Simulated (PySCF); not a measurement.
From one molecule to another.

First species: C7H6F (charge +1).
SMILES: `C#C[C+]1CCC=C1F`

Second species: C4H5N3Si.
Atom-mapped SMILES: `[N:1]#[C:2][c:3]1[cH:4][cH:5][n:6]([SiH3:7])[n:8]1` (hydrogens: H9 on C4; H10 on C5; H11, H12, H13 on Si7)

Levels: wB97X-D/def2-SVPD for HOMO energy, LUMO energy, HOMO–LUMO gap, static isotropic polarisability and electronic spatial extent ⟨r²⟩ about the centre of nuclear charge; TDDFT wB97X-D/def2-SVPD for lowest singlet excitation; TDA wB97X-D/def2-SVPD for lowest triplet excitation (Tamm–Dancoff); GFN2-xTB for rotational constant A and rotational constant C. Geometries: GFN2-xTB. Each structure is a single optimised conformer of the isolated species, non-relativistic unless stated; the electronic structure was computed with PySCF and density fitting.

Values for the first species:

```
HOMO energy                                                       : -14.79 eV
LUMO energy                                                       : -7.22 eV
HOMO–LUMO gap                                                     : 7.57 eV
Lowest singlet excitation                                         : 3.21 eV
Lowest triplet excitation (Tamm–Dancoff)                          : 2.12 eV
Static isotropic polarisability                                   : 83.5 au
Electronic spatial extent ⟨r²⟩ about the centre of nuclear charge : 900 bohr²
Rotational constant A                                             : 3.360 GHz
Rotational constant C                                             : 1.220 GHz
```

(1) Estimate the same properties for the second species, and the change in each.

## Answers

(1) 
```
                                                         property      first      second  second less first
                                                      HOMO energy  -14.79 eV    -9.80 eV           +4.99 eV
                                                      LUMO energy   -7.22 eV     0.60 eV           +7.82 eV
                                                    HOMO–LUMO gap    7.57 eV    10.40 eV           +2.83 eV
                                        lowest singlet excitation    3.21 eV     6.15 eV           +2.94 eV
                         lowest triplet excitation (Tamm–Dancoff)    2.12 eV     4.36 eV           +2.24 eV
                                  static isotropic polarisability    83.5 au     88.8 au            +5.3 au
electronic spatial extent ⟨r²⟩ about the centre of nuclear charge  900 bohr²  1283 bohr²         +383 bohr²
                                            rotational constant A  3.360 GHz   5.233 GHz         +1.873 GHz
                                            rotational constant C  1.220 GHz   0.845 GHz         -0.375 GHz
```

On the first: The 8 singlets span 3.21 to 7.06 eV, and their oscillator strengths add up to 0.52. 1 of the 8 computed singlets lies in the visible range (750 to 380 nm, 1.65 to 3.26 eV), with an oscillator strength of 0.000.

On the second: No computed singlet falls in the visible range (750 to 380 nm, 1.65 to 3.26 eV); S1 lies 2.89 eV above its blue end. The principal polarisabilities are 59.7, 82.6 and 124.2 au; their mean is the isotropic value.

Run times: of two timed runs behind this (TDDFT wB97X-D/def2-SVPD; inputs of 13 to 14 atoms), the shorter took 40 s of wall time and the longer 67 s, on one thread of AMD EPYC (where recorded). Some hosts were shared with other jobs.
